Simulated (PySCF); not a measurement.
## How methods differ on the ionisation energy of Ra⁸²⁺

Ra⁸²⁺ [He] 2s2 2p2 (3P) → Ra⁸³⁺ [He] 2s2 2p1 (2P), as a difference of total energies. Calculation: PySCF 2.14, in an even-tempered Gaussian basis (18 s from 68 bohr⁻², ratio 2.2; 13 p from 88 bohr⁻², ratio 2.2; 5 d from 320 bohr⁻², ratio 2.4; 5 f from 490 bohr⁻², ratio 2.4; 4 g from 730 bohr⁻², ratio 2.4); scalar relativity by spin-free X2C-1e. Correlated levels: nothing frozen; virtual orbitals above 40 to 60 times the deepest correlated orbital energy dropped. The calculations carry no spin-orbit coupling.

```tsv
method	ionisation energy (eV)
UHF	25629.4
LDA	25618.3
PBE	25626.3
PBE0	25627.4
r2SCAN	25634.6
BP86	25629.3
TPSSh	25627.5
MP2 (all electrons)	25629.7
SCS-MP2 (all electrons)	25629.4
```

Spin-orbit coupling is strong in these open shells (close to jj coupling). The scalar numbers leave it out and a first-order estimate fails, so it can dominate the gap to the real levels.

For this ion Breit and QED terms and the two-electron picture change, all absent here, outweigh the differences among the correlated methods.

For comparison: 27830 ± 170 eV (theoretical estimate listed by NIST; NIST Atomic Spectra Database, ionization energies).
